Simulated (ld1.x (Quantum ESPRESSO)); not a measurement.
Md ultrasoft: all-electron and pseudo phase curves

Md (Z = 101), ultrasoft, made with ld1.x (Quantum ESPRESSO) 7.5 (PBE, scalar-relativistic). Core [Xe] 4f14, reference 5d10 5f13 6s2 6p6 6d0 7s2 7p0. Waves: 6s (bound): rcut 1.80, rcutus 2.30 bohr; 7s (bound): rcut 1.80, rcutus 2.30 bohr; 6p (bound): rcut 2.90, rcutus 3.10 bohr; 7p (bound, empty): rcut 2.90, rcutus 3.10 bohr; 5d (bound): rcut 1.05, rcutus 1.10 bohr; 6d (bound, empty): rcut 1.05, rcutus 1.10 bohr; 5f (bound): rcut 1.20, rcutus 1.60 bohr; 5f channel at 0.1 Ry: rcut 1.20, rcutus 1.60 bohr. Local part: all-electron potential smoothed inside 1.75 bohr (lloc = -1). Core correction: a·sin(br)/r model core, default radius (core density twice the valence density). Augmentation charge: PSQ, inside the norm-conserving radii.

The phase is arctan(r·u′/u) with u = r·R(r), unwrapped; energies in Ry, scanned from -12 to 5 Ry. A pole is an energy at which the radial function vanishes at the test radius. The pseudo phase is shifted by a multiple of π to meet the all-electron one at the reference energy, and phase errors are pseudo minus all-electron; the curves can meet again beyond the range given. Levels narrower than the energy grid can be missing from the lists of poles.

| channel | radius (bohr) | reference energy (Ry) | poles, all-electron | poles, pseudo | unbroken range about the reference energy with phases within 0.05 rad | phase error 1 Ry above the reference energy (rad) |
| --- | --- | --- | --- | --- | --- | --- |
| s | 3.33 | -0.30 | -4.53, 1.08 | -4.53, 1.08 | below 3.1 | -0.000 |
| p | 3.33 | -0.06 | -1.80, 2.61 | -1.79, -1.24, 1.51 | -0.8 to 0.2 | -0.303 |
| d | 3.33 | -0.03 | 0.63, 4.90 | 0.63, 4.92 | the whole range | +0.000 |
| f | 3.33 | -0.40 | -0.36, 3.08 | -0.36, 3.07 | the whole range | -0.000 |

The ghost test of this file was not conclusive. Its overlap operator is not positive definite in a basis up to 400 Ry (lowest eigenvalue p -0.61), so the file is unfit for use: the generalised eigenproblem breaks down once the basis is large enough, and its test numbers describe a broken file.

Phases in the f channel:

```json
{"E (Ry)": "-12.00", "all-electron": "1.486", "pseudo": "1.486"}
{"E (Ry)": "-11.52", "all-electron": "1.484", "pseudo": "1.484"}
{"E (Ry)": "-11.04", "all-electron": "1.483", "pseudo": "1.483"}
{"E (Ry)": "-10.56", "all-electron": "1.481", "pseudo": "1.481"}
{"E (Ry)": "-10.08", "all-electron": "1.479", "pseudo": "1.479"}
{"E (Ry)": "-9.60", "all-electron": "1.477", "pseudo": "1.477"}
{"E (Ry)": "-9.12", "all-electron": "1.474", "pseudo": "1.474"}
{"E (Ry)": "-8.64", "all-electron": "1.472", "pseudo": "1.472"}
{"E (Ry)": "-8.16", "all-electron": "1.469", "pseudo": "1.469"}
{"E (Ry)": "-7.68", "all-electron": "1.466", "pseudo": "1.466"}
{"E (Ry)": "-7.20", "all-electron": "1.463", "pseudo": "1.463"}
{"E (Ry)": "-6.72", "all-electron": "1.460", "pseudo": "1.460"}
{"E (Ry)": "-6.24", "all-electron": "1.456", "pseudo": "1.456"}
{"E (Ry)": "-5.76", "all-electron": "1.452", "pseudo": "1.452"}
{"E (Ry)": "-5.28", "all-electron": "1.447", "pseudo": "1.447"}
{"E (Ry)": "-4.80", "all-electron": "1.442", "pseudo": "1.442"}
{"E (Ry)": "-4.32", "all-electron": "1.435", "pseudo": "1.435"}
{"E (Ry)": "-3.84", "all-electron": "1.428", "pseudo": "1.428"}
{"E (Ry)": "-3.36", "all-electron": "1.420", "pseudo": "1.420"}
{"E (Ry)": "-2.88", "all-electron": "1.410", "pseudo": "1.410"}
{"E (Ry)": "-2.40", "all-electron": "1.398", "pseudo": "1.398"}
{"E (Ry)": "-1.92", "all-electron": "1.382", "pseudo": "1.382"}
{"E (Ry)": "-1.44", "all-electron": "1.361", "pseudo": "1.361"}
{"E (Ry)": "-0.96", "all-electron": "1.329", "pseudo": "1.329"}
{"E (Ry)": "-0.48", "all-electron": "1.183", "pseudo": "1.183"}
{"E (Ry)": "0.00", "all-electron": "-1.868", "pseudo": "-1.868"}
{"E (Ry)": "0.48", "all-electron": "-1.992", "pseudo": "-1.992"}
{"E (Ry)": "0.96", "all-electron": "-2.296", "pseudo": "-2.296"}
{"E (Ry)": "1.44", "all-electron": "-3.455", "pseudo": "-3.456"}
{"E (Ry)": "1.92", "all-electron": "-4.342", "pseudo": "-4.343"}
{"E (Ry)": "2.40", "all-electron": "-4.576", "pseudo": "-4.576"}
{"E (Ry)": "2.88", "all-electron": "-4.681", "pseudo": "-4.682"}
{"E (Ry)": "3.36", "all-electron": "-4.753", "pseudo": "-4.753"}
{"E (Ry)": "3.84", "all-electron": "-4.820", "pseudo": "-4.821"}
{"E (Ry)": "4.32", "all-electron": "-4.913", "pseudo": "-4.913"}
{"E (Ry)": "4.80", "all-electron": "-5.118", "pseudo": "-5.118"}
```

The run behind this took 4.1 s (wall time) on one thread (processor not recorded).
